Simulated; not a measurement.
# Cost against result

The pair of Br⁻ (SMILES [Br-], atom 1) and OCS (SMILES O=C=S, atoms 2–4), both closed shells, in one local arrangement (a lower one may exist), relaxed at PBE0-D4/def2-TZVPD:

Br1  (-0.060, 0.299, -2.557)
O2  (0.255, -1.344, 0.623)
C3  (0.043, -0.224, 0.784)
S4  (-0.239, 1.269, 1.150)
(Å)

Interaction energies are counterpoise-corrected; the time is that of the whole pair.

Program: an electronic-structure code. Basis: as named in each row. Cores are frozen in the correlated methods. Filled d shells of the heavier atoms are correlated. The def2 sets are not built for correlating such inner shells, so the correlated values are less sure here. B3LYP uses VWN-RPA correlation. Extrapolation: Hartree–Fock as exp(−7.88 √X), correlation as X^−2.97.

Times are rough, for one single point on 4 threads of a shared host (Arm Neoverse V2).

The estimate by CCSD(T) at an estimated basis limit (MP2 extrapolated from triple and quadruple zeta, plus CCSD(T) − MP2 in triple zeta) is -4.80 kcal/mol.

```tsv
method	basis	time (s)	interaction energy (kcal/mol)	method less estimate
HF	STO-3G	under 1	-3.38	1.42
SPW92	def2-SVP	under 1	-6.52	-1.72
PBE-D4	def2-SVP	under 1	-5.22	-0.42
PBE-D4	STO-3G	under 1	-9.14	-4.34
B3LYP-D4	6-31G	under 1	-5.20	-0.40
PBE0-D4	def2-SVP	under 1	-5.02	-0.22
CCSD(T)	def2-SVP	1	-2.35	2.45
PBE-D4	def2-TZVPPD	2	-5.08	-0.28
revPBE-D4	def2-TZVPPD	2	-4.80	0.00
BLYP-D4	def2-TZVPPD	2	-4.73	0.07
B3LYP-D4	def2-TZVPPD	2	-4.74	0.06
PBE0-D4	def2-TZVPPD	2	-4.83	-0.03
HSE06-D4	def2-TZVPPD	2	-4.84	-0.04
wB97M-V	def2-SVP	3	-4.71	0.09
r2SCAN-D4	def2-TZVPPD	3	-4.75	0.05
B2PLYP	def2-TZVPPD	4	-3.30	1.50
wB97X-V	def2-TZVPPD	6	-4.71	0.09
B97M-V	def2-TZVPPD	6	-4.68	0.12
wB97M-V	def2-TZVPPD	6	-4.80	0.00
MP2	def2-QZVPPD	9	-4.81	-0.01
CCSD(T)	def2-TZVPPD	21	-3.94	0.86
```

T1 diagnostic: at most 0.021.
